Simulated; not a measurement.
`C#[C][Zn][F]` + `OB(O)O` → `OB(O)[O][Zn][F]` + `C#C`  (ligand exchange at a Zn–C bond)

Calculated with an electronic-structure code (gas phase, PBE0-D4/def2-TZVP geometries, no zero-point term in ΔE). CCSD(T)/CBS adds triple-zeta CCSD(T) − MP2 to the extrapolated MP2 energy (def2 sets, frozen cores). This one scheme is used for every species. Functionals use def2-TZVPP. Scalar relativity is left out up to krypton. Each species was taken in one conformer, which may not be the lowest.

`C#[C][Zn][F]`:

```xyz
5

C     1.010   -0.374   -1.180
C     0.246   -0.091   -0.288
Zn   -0.920    0.341    1.075
F    -2.020    0.748    2.361
H     1.684   -0.624   -1.968
```

`OB(O)O`:

Z-matrix (Å, degrees):
```
B
O 1 1.366
O 1 1.366 2 120.0
O 1 1.366 2 120.0 3 180.0
H 2 0.960 1 112.2 3 -0.0
H 3 0.960 1 112.2 2 180.0
H 4 0.960 1 112.2 2 0.0
```

`OB(O)[O][Zn][F]`:

Cartesian coordinates in Å:
```
O -0.937 0.833 -1.597
B -0.387 0.285 -0.472
O 0.920 -0.206 -0.403
O -1.107 0.191 0.661
Zn -0.176 -0.554 1.987
F 0.590 -1.260 3.381
H -0.365 0.867 -2.364
H 1.463 -0.157 -1.191
```

`C#C`:

Cartesian coordinates in Å:
```
C 0.492 0.148 -0.307
C -0.492 -0.148 0.307
H 1.368 0.410 -0.853
H -1.368 -0.410 0.853
```

| level | ΔE (kJ/mol) |
| --- | --- |
| ωB97M-V | 24.4 |
| CCSD(T)/def2-TZVPP | 21.4 |
| HF/def2-QZVPP | 12.9 |
| MP2/CBS(def2) | 17.4 |

What does CCSD(T)/CBS give? (An estimate is asked.)

The calculation gave: +14.2 kJ/mol. The listed levels differ from it by 10.2, 7.2, -1.3, 3.2 kJ/mol.

Largest T1 diagnostic among the species: 0.017.

CCSD(T)/CBS has its own doubt, a few kJ/mol, so smaller differences from it don't rank the levels.

Wall-clock times of runs on species here (4 to 8 atoms): PBE0-D4/def2-TZVPP single point (4 runs), 0.4 to 4 s each; PBE0-D4/def2-TZVP vibrational analysis (3 runs), 6 s to 2.6 min each. They ran on 2 to 4 threads of various AMD EPYC and Arm Neoverse processors (where recorded). Some hosts were shared, so the times are rough. The program was a development build.
